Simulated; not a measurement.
Species: Mt5+. Configuration: [Rn] 5f14 6d(3/2: 3, 5/2: 0) 7s1 (not the ground configuration). Calculated with a radial shooting solver on a logarithmic mesh with Libxc functionals: Dirac Kohn-Sham, BLYP, spin-unpolarised, spherical densities, finite nucleus; Fermi nuclear charge, rms radius 6.02 fm (estimated from 0.836 A^(1/3) + 0.57 fm).

Normalised radial functions P(r) = r R(r) (large component), r in bohr:

r,6d5/2
0.0008443,0.0000
0.001332,0.0000
0.002102,0.0001
0.003316,0.0004
0.005232,0.0014
0.008254,0.0046
0.01302,0.0146
0.02055,0.0417
0.03242,0.1019
0.05115,0.1906
0.08135,0.2092
0.1283,-0.0158
0.2025,-0.2981
0.3195,-0.0049
0.5041,0.4493
0.7953,-0.0811
1.255,-0.8352
1.98,-0.7252
3.124,-0.2151
4.928,-0.0154

6d5/2 (empty): eigenvalue -58.739 eV, 3 radial nodes at r = 0.126, 0.321, 0.763 bohr, <r> = 1.68 bohr, 90 % of the charge inside 2.43 bohr.

Cost: the calculation behind this took 0.22 s of wall time on one thread (processor not recorded).
